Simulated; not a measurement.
Reactions of `CC(F)OCO`.

Gas-phase electronic energies from the program, PBE0-D4/def2-TZVP geometries. CCSD(T)/CBS is the MP2 limit (def2-TZVPP, def2-QZVPP) plus CCSD(T) − MP2 in def2-TZVPP, frozen cores. This one scheme is used for every species, atoms too. DFT in def2-TZVPP. B3LYP here is the variant with VWN-RPA as its local correlation; programs differ in this. Open shells (•) are unrestricted, without spin–orbit coupling. Spin–orbit coupling would lower the free atoms: a little for C, F, O. One conformer a species, not always the lowest. Close contacts that the SMILES don't draw, and that count in the energies: O···B 1.68 Å in `BCO`.

| reaction | B3LYP-D4 (kJ/mol) | HF/CBS(def2) (kJ/mol) | r2SCAN-D4 (kJ/mol) | CCSD(T)/CBS(def2) (kJ/mol) |
| --- | --- | --- | --- | --- |
| `CC(F)OCO` + `BCO` → `BCOCO` + `CC(O)F` | -13 | -38 | -3 | -6 |
| `CC(F)OCO` → `COC(C)(O)F` | -15 | -16 | -21 | -18 |
| `CC(F)OCO` + fluoromethane → `CC(F)OCCF` + H₂O | -21 | -14 | -22 | -30 |
| `CC(F)OCO` + `OC(F)F` → `CC(F)OC(F)F` + `OCO` | 17 | 16 | 17 | 17 |
| `CC(F)OCO` → 3 C• + F• + 7 H• + 2 O• | 5096 | 3631 | 5122 | 5112 |
| `CC(F)OCO` + H₂ → `COC(C)F` + H₂O | -67 | -78 | -63 | -73 |
| `CC(F)OCO` → `[CH]F` + `COCO` | 427 | 386 | 456 | 431 |
| `CC(F)OCO` → `CCOC(O)F` | -5 | -6 | -6 | -4 |
| `CC(F)OCO` + CH₃OH → `COCO` + `CC(O)F` | -7 | -7 | -8 | -6 |
| `CC(F)OCO` + `N=CO` → `CC(F)C(=N)O` + `OCO` | 0 | 5 | 0 | -4 |

Largest T1 diagnostic: 0.018, for `[CH]F`.

Wall times of runs on species here (2 to 15 atoms): PBE0-D4/def2-TZVPP single point (19 runs), 0.05 to 10 s each on 2 to 4 threads, plus one NVIDIA H100 GPU for 5 of the runs; PBE0-D4/def2-TZVP vibrational analysis (10 runs), 0.15 s to 3.9 min each on 2 to 4 threads. They ran on various AMD EPYC, Arm Neoverse and Intel Xeon processors (where recorded). Some hosts and some GPUs were shared, and the program was a development build.
